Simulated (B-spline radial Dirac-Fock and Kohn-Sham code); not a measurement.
# Scattering functions of Fr⁸⁵⁺

System: the Fr⁸⁵⁺ ion in the configuration 1s2.

Input file task.json (cfg lists n, l and occupation; rrms is the nuclear radius in fm):

```json
{"items": [{
  "Z": 87,
  "q": 85,
  "cfg": [[1, 0, 2]],
  "A": 223,
  "rrms": 5.6951,
  "do": ["scatter"],
  "s": [0.0, 0.05, 0.1, 0.15, 0.2, 0.25, 0.3, 0.35, 0.4, 0.45, 0.5, 0.6, 0.7, 0.8, 0.9, 1.0, 1.1, 1.2, 1.4, 1.6, 1.8, 2.0, 2.5, 3.0, 3.5, 4.0, 5.0, 6.0],
  "pz": [0, 0.1, 0.2, 0.3, 0.4, 0.5, 0.6, 0.8, 1.0, 1.2, 1.4, 1.6, 1.8, 2.0, 2.5, 3.0, 4.0, 5.0, 7.0, 10.0, 15.0, 20.0, 30.0, 40.0, 60.0, 100.0],
  "hv_scatter": [1000, 2000, 17479.3, 20000, 100000, 200000, 500000, 1000000]
}]}
```

Launch: `python xray_run.py task.json out`

Level of theory: configuration-average Dirac-Fock orbitals; a radial B-spline solver. f₀ is the Fourier transform of the spherical electron density, S the Waller-Hartree incoherent function, and s = sin θ/λ. The electron scattering factor follows from the Mott-Bethe formula f_e = 0.023934 Å⁻¹·(Z − f₀)/s².

| s (Å⁻¹) | f₀ | S | f_e (Å) |
| --- | --- | --- | --- |
| 0 | 2.000 | 0.000 | – |
| 0.05 | 2.000 | 0.000 | 813.756 |
| 0.1 | 2.000 | 0.000 | 203.439 |
| 0.15 | 2.000 | 0.000 | 90.417 |
| 0.2 | 2.000 | 0.000 | 50.860 |
| 0.25 | 2.000 | 0.001 | 32.550 |
| 0.3 | 2.000 | 0.001 | 22.604 |
| 0.35 | 1.999 | 0.001 | 16.607 |
| 0.4 | 1.999 | 0.001 | 12.715 |
| 0.45 | 1.999 | 0.002 | 10.046 |
| 0.5 | 1.999 | 0.002 | 8.138 |
| 0.6 | 1.998 | 0.003 | 5.651 |
| 0.7 | 1.998 | 0.004 | 4.152 |
| 0.8 | 1.997 | 0.006 | 3.179 |
| 0.9 | 1.996 | 0.007 | 2.512 |
| 1 | 1.996 | 0.009 | 2.034 |
| 1.1 | 1.995 | 0.011 | 1.681 |
| 1.2 | 1.994 | 0.013 | 1.413 |
| 1.4 | 1.991 | 0.017 | 1.038 |
| 1.6 | 1.989 | 0.023 | 0.795 |
| 1.8 | 1.986 | 0.029 | 0.628 |
| 2 | 1.982 | 0.035 | 0.509 |
| 2.5 | 1.972 | 0.055 | 0.326 |
| 3 | 1.961 | 0.078 | 0.226 |
| 3.5 | 1.947 | 0.105 | 0.166 |
| 4 | 1.931 | 0.136 | 0.127 |
| 5 | 1.894 | 0.207 | 0.081 |
| 6 | 1.850 | 0.289 | 0.057 |

f₀ starts at the number of electrons, 2. The sum of ⟨r²⟩ over the electrons is 0.0006041 bohr². For an ion f_e diverges as s goes to zero, because of the net charge.

Values without a named source are computed, but for edge energies of neutral atoms, which are taken from tables.
